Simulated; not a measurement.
Reaction (formal exchange of groups at the Si–S bond): `CCS[SiH3]` + `COB(O)O` → `OB(O)O[SiH3]` + `CCSC`

Gas-phase electronic energies from the program, PBE0-D4/def2-TZVP geometries. CCSD(T)/CBS is the MP2 limit (def2-TZVPP, def2-QZVPP) plus CCSD(T) − MP2 in def2-TZVPP, frozen cores. This one scheme is used for every species. Functionals use def2-TZVPP. HSE06 is defined as in plane-wave codes. Each species was taken in one conformer, which may not be the lowest.

`CCS[SiH3]`:

```xyz
12

C    -1.631   -0.874   -1.013
C    -0.301   -0.549   -0.364
S    -0.368    1.123    0.369
Si    1.598    1.229    1.163
H    -2.441   -0.851   -0.281
H    -1.599   -1.872   -1.456
H    -1.867   -0.157   -1.802
H     0.505   -0.578   -1.100
H    -0.071   -1.269    0.425
H     1.722    2.559    1.806
H     1.833    0.154    2.165
H     2.620    1.084    0.090
```

`COB(O)O`:

Cartesian coordinates in Å:
```
C 0.818 -0.678 -1.116
O -0.067 -0.808 -0.022
B -0.489 0.296 0.653
O -1.346 0.156 1.710
O -0.064 1.540 0.283
H 0.378 -0.071 -1.911
H 1.761 -0.217 -0.809
H 1.017 -1.679 -1.499
H -1.569 -0.764 1.870
H -0.437 2.225 0.841
```

`OB(O)O[SiH3]`:

Cartesian coordinates in Å:
```
O 1.456 0.414 -0.773
B 0.943 -0.393 0.200
O 1.771 -1.227 0.896
O -0.396 -0.353 0.465
Si -1.592 0.555 -0.224
H 2.404 0.309 -0.877
H 1.297 -1.743 1.551
H -1.328 2.003 -0.030
H -1.707 0.256 -1.673
H -2.849 0.179 0.465
```

`CCSC`:

Cartesian coordinates in Å:
```
C -0.457 -0.183 1.449
C -0.883 0.616 0.234
S -0.719 -0.252 -1.340
C 1.069 -0.344 -1.484
H 0.605 -0.435 1.411
H -0.625 0.392 2.365
H -1.022 -1.114 1.519
H -0.335 1.561 0.168
H -1.945 0.870 0.294
H 1.516 0.652 -1.453
H 1.512 -0.972 -0.709
H 1.284 -0.792 -2.454
```

Question: Is it downhill or uphill in electronic energy at CCSD(T)/CBS, and by how much? (Best estimate.)

Answer: the program gave: Downhill: ΔE = -0.88 eV.

Question: What do these levels give: LDA (SPW92), PBE0-D4, r2SCANh-D4, r2SCAN0-D4, HSE06-D4, ωB97X-V, B2PLYP, BLYP, MP2/def2-TZVPP, CCSD(T)/def2-TZVPP, MP2/def2-QZVPP, MP2/CBS(def2)? (Estimate.)

Answer: Computed: LDA (SPW92) -0.74, PBE0-D4 -0.77, r2SCANh-D4 -0.83, r2SCAN0-D4 -0.84, HSE06-D4 -0.77, ωB97X-V -0.83, B2PLYP -0.87, BLYP -0.81, MP2/def2-TZVPP -0.91, CCSD(T)/def2-TZVPP -0.86, MP2/def2-QZVPP -0.93, MP2/CBS(def2) -0.93 eV.

Largest T1 diagnostic among the species: 0.012.

At CCSD(T), def2-SVP lies +0.18 eV from the extrapolated value and def2-TZVPP +0.02 eV. From BLYP to BHLYP (50 % exact exchange), in def2-TZVPP and without D4, ΔE moves by −0.09 eV. Leaving LDA and LC-ωPBE aside and taking each functional with its dispersion term where it has one, the values, not all of them listed here, spread over 0.17 eV, from BHLYP-D4 to revPBE-D4.

Wall-clock times of runs on species here (10 to 12 atoms): revPBE-D4/def2-TZVPP single point (4 runs), 1.2 to 4.6 s each on 2 to 4 threads; BHLYP-D4/def2-TZVPP single point (4 runs), 1.6 to 8 s each on 2 to 4 threads; r2SCAN0-D4/def2-TZVPP single point (4 runs), 2.6 to 13 s each on 2 to 4 threads; wB97X-V/def2-TZVPP single point (4 runs), 4.3 to 16 s each on 2 to 4 threads; CCSD(T)/def2-QZVPP single point, 26 s on one NVIDIA H100 GPU, with 2 threads; PBE0-D4/def2-TZVP vibrational analysis (4 runs), 72 s to 6.6 min each on 2 to 4 threads. They ran on various Arm Neoverse and Intel Xeon processors (where recorded). Some hosts and some GPUs were shared, and the program was a development build.
